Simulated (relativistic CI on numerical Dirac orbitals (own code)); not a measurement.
## Radial parameters of Cn⁷⁺

These numbers are calculated, not measured: Dirac-Coulomb-Breit CI, KLI orbitals optimised for each configuration, a model potential for QED, unscaled Slater integrals (own radial code, finite nucleus).

Slater integrals F^k, G^k are unscaled and averaged over j, outside the closed core [Xe] 4f14 5d10 5f14; ζ comes from projecting the Hamiltonian with its Breit term on Σ l·s of the shell.

- 6s²6p⁶6d⁵: F^2(6d,6d) = 74611, F^4(6d,6d) = 51110, ζ(6d) = 13281 cm⁻¹; <r>(6d) = 1.449, <r^2>(6d) = 2.349 (bohr units).
- 6s²6p⁶6d⁴7s: F^2(6d,6d) = 74874, F^4(6d,6d) = 51295, ζ(6d) = 13582, G^2(6d,7s) = 37584 cm⁻¹; <r>(6d) = 1.443, <r^2>(6d) = 2.33, <r>(7s) = 1.888, <r^2>(7s) = 3.937 (bohr units).
- 6s²6p⁶6d⁴6f: F^2(6d,6d) = 75116, F^4(6d,6d) = 51475, ζ(6d) = 13791, F^2(6d,6f) = 48745, F^4(6d,6f) = 30408, G^1(6d,6f) = 49617, G^3(6d,6f) = 31434, G^5(6d,6f) = 22760, ζ(6f) = 559.43 cm⁻¹; <r>(6d) = 1.438, <r^2>(6d) = 2.315, <r>(6f) = 2.178, <r^2>(6f) = 5.328 (bohr units).

Q: Give the Racah parameters of the d shell in 6s²6p⁶6d⁵.

A: B = F²/49 − 5F⁴/441 = 943 cm⁻¹ and C = 35F⁴/441 = 4056 cm⁻¹.

Averages of the first 10 configurations, taken without configuration mixing, which lowers the lowest level and can move excited configurations by several eV; other configurations of the list can lie among them:

```
Configuration  Parity  States  Average energy above the lowest level (eV)
    6s²6p⁶6d⁵    even     252                                         9.8
  6s²6p⁶6d⁴7s    even     420                                        20.1
  6s²6p⁶6d⁴6f     odd    2940                                        54.9
6s²6p⁶6d³7s7p     odd    1440                                        50.8
  6s²6p⁶6d⁴7p     odd    1260                                        39.8
    6s²6p⁵6d⁶     odd    1260                                        79.5
6s²6p⁶6d³6f7s     odd    3360                                        66.6
  6s²6p⁶6d⁴8s    even     420                                        60.7
     6s6p⁶6d⁶    even     420                                       153.9
 6s²6p⁶6d³7s²    even     120                                        31.9
```

Timing: the run behind this took 3.8 s on one thread of Arm Neoverse N1. The host was shared with other jobs, which can slow a run.
